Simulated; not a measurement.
Calculated with an electronic-structure code (gas phase, PBE0-D4/def2-TZVP geometries, no zero-point term in ΔE). CCSD(T)/CBS is the MP2 limit (def2-TZVPP, def2-QZVPP) plus CCSD(T) − MP2 in def2-TZVPP, frozen cores. Functionals use def2-TZVPP. For Ge outer-core shells are correlated without core-valence functions, which leaves a few kJ/mol of doubt a bond. Scalar relativity is left out up to krypton. Each species was taken in one conformer, which may not be the lowest.

`C[SiH2][GeH2][SH]` + `CCS` → `CCS[SiH2]C` + `[SH][GeH3]`  (cleavage of the Si–Ge bond)

```csv
level,ΔE (kJ/mol)
PBE,-30.1
MP2/def2-TZVPP,-42.3
```

**Question.** What does CCSD(T)/CBS give? (Best estimate.)

**Answer.** The calculation gave: -37.8 kJ/mol. The listed levels differ from it by 7.7, -4.5 kJ/mol.

Largest T1 diagnostic among the species: 0.011.

From PBE to PBE0 (25 % exact exchange), in def2-TZVPP and without D4, ΔE moves by −3.3 kJ/mol.

CCSD(T)/CBS has its own doubt, a few kJ/mol and more with outer-core shells, so smaller differences from it don't rank the levels.

Wall times of runs on species here: PBE0-D4/def2-TZVP vibrational analysis (2 runs), 33 to 50 s each. They ran on 2 to 4 threads of Intel Xeon Platinum 8259CL (where recorded). Some shared hosts; development build.
